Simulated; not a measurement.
Reactions of CH₃AlFN, SMILES `N=[CH][AlH][F]`.

Calculated with an electronic-structure code (gas phase, PBE0-D4/def2-TZVP geometries, no zero-point term in ΔE). CCSD(T)/CBS is the MP2 limit (def2-TZVPP, def2-QZVPP) plus CCSD(T) − MP2 in def2-TZVPP, frozen cores. This one scheme is used for every species. Each species was taken in one conformer, which may not be the lowest.

| reaction | MP2/CBS(def2) (kJ/mol) | CCSD(T)/CBS(def2) (kJ/mol) |
| --- | --- | --- |
| `N=[CH][AlH][F]` + `OCS` → `N=CSCO` + `[F][AlH2]` | -20 | -13 |
| `N=[CH][AlH][F]` + `NBOCF` → `F[CH2][AlH][F]` + `N=COBN` | -20 | -16 |
| `N=[CH][AlH][F]` + `C=CN(C)[SiH3]` → `C[N]([SiH3])[AlH][F]` + `C=CC=N` | -126 | -124 |
| `N=[CH][AlH][F]` + `[SiH3]C[SiH]1CC1` → `N=[CH][AlH][CH2][SiH3]` + `F[SiH]1CC1` | 63 | 59 |
| `N=[CH][AlH][F]` + `C=C(O)[SiH3]` → `C=C([SiH3])[O][AlH][F]` + `C=N` | -153 | -149 |
| `N=[CH][AlH][F]` + `[CH3][AlH][N]=C=O` → `O=C=[N][AlH][F]` + `[CH3][AlH][CH]=N` | 4 | 4 |
| `N=[CH][AlH][F]` + `N[Si](N)(O)F` → `N=[CH][AlH][NH2]` + `N[Si](O)(F)F` | 8 | 6 |
| `N=[CH][AlH][F]` + `CNC` → `C[N](C)[AlH][F]` + `C=N` | -111 | -107 |

Largest T1 diagnostic: 0.016, for `O=C=[N][AlH][F]`.

Wall times of runs on species here (4 to 15 atoms): PBE0-D4/def2-TZVPP single point (24 runs), 0.3 to 6 s each; PBE0-D4/def2-TZVP vibrational analysis (19 runs), 3 s to 3.8 min each. They ran on 2 to 4 threads of various AMD EPYC, Arm Neoverse and Intel Xeon processors (where recorded). Some hosts were shared, so the times are rough. The program was a development build.
